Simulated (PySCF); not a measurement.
Level of theory: PBE-D3(BJ)/def2-TZVP // ωB97X-D3(BJ)/def2-TZVP (PySCF). Isolated molecules, 0 K electronic values unless said otherwise. 

Reference species (SMILES): `CB(Cl)Cl` (neutral, multiplicity 1).

| Item | Value |
|---|---|
| dipole moment | 1.34 D |

Changed species: `CB(C)Cl` (whole molecule; the reference has whole molecule).

What does the change do to the dipole moment?

the dipole moment increases by 0.15 D, to 1.49 D.
